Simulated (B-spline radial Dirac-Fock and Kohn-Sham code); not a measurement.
**X-ray form factors of lawrencium in several charge states**

These are calculated numbers from a B-spline atomic structure program; the model is Dirac-Fock orbitals of the configuration average with a finite nucleus.

Configurations: Lr³⁸⁺ [Kr] 4d10 4f14 5s2 5p3; Lr³⁹⁺ [Kr] 4d10 4f14 5s2 5p2; Lr⁴⁰⁺ [Kr] 4d10 4f14 5s2 5p1; Lr⁴¹⁺ [Kr] 4d10 4f14 5s2. The first column is f₀ of Lr³⁸⁺, the others are differences from it.

| s (Å⁻¹) | Lr³⁸⁺ | Δ Lr³⁹⁺ | Δ Lr⁴⁰⁺ | Δ Lr⁴¹⁺ |
| --- | --- | --- | --- | --- |
| 0 | 65.000 | -1.000 | -2.000 | -3.000 |
| 0.1 | 64.644 | -0.974 | -1.949 | -2.924 |
| 0.2 | 63.596 | -0.900 | -1.802 | -2.706 |
| 0.3 | 61.917 | -0.786 | -1.577 | -2.370 |
| 0.4 | 59.699 | -0.646 | -1.297 | -1.955 |
| 0.5 | 57.057 | -0.493 | -0.994 | -1.502 |
| 0.7 | 50.991 | -0.209 | -0.426 | -0.650 |
| 0.9 | 44.636 | -0.015 | -0.035 | -0.061 |
| 1.1 | 38.650 | +0.067 | +0.132 | +0.196 |
| 1.4 | 31.048 | +0.047 | +0.096 | +0.147 |
